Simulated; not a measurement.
Results of a calculation; reference values are marked as such.
All-electron atom: Eu VII in [Kr] 4d10 4f5 5s2 5p4. Code: a radial shooting solver on a logarithmic mesh with Libxc functionals. Model: Dirac Kohn-Sham, BLYP, spin-unpolarised, spherical densities, finite nucleus; open shells fill j = l - 1/2 first; Fermi nuclear charge, rms radius 5.1115 fm.

Radial electron density D(r) = 4 pi r^2 rho(r):

r (bohr),D(r) (e/bohr)
0.003613,27.61
0.00414,32.89
0.004743,38.82
0.005434,45.31
0.006275,52.66
0.00719,59.80
0.008237,66.83
0.009437,73.36
0.01081,78.92
0.01239,83.07
0.01431,85.49
0.01639,85.73
0.01878,84.13
0.02151,81.24
0.02465,78.04
0.02846,75.79
0.03261,76.13
0.03736,79.80
0.0428,86.81
0.04904,95.91
0.05618,104.7
0.06489,110.3
0.07434,109.8
0.08517,103.6
0.09758,94.14
0.1118,85.93
0.1281,83.18
0.1479,87.42
0.1695,94.47
0.1942,97.68
0.2224,91.63
0.2548,76.23
0.2943,56.52
0.3372,43.28
0.3863,39.65
0.4426,43.09
0.5071,46.79
0.5809,45.27
0.6709,37.41
0.7686,27.65
0.8806,19.37
1.009,14.02
1.156,10.83
1.324,8.439
1.529,5.916
1.752,3.635
2.007,1.857
2.3,0.7707
2.635,0.2542
3.019,0.06466
3.486,0.01082
3.994,0.001389
4.576,0.0001208

D(r) has 4 maxima, at r = 0.0156, 0.0686, 0.191, 0.528 bohr, and minima at 0.0301, 0.126, 0.380 bohr, inside which lie 2.02, 11.16, 29.26 electrons.

Time and hardware: the run behind this took 0.14 s of wall time on one thread (processor not recorded).
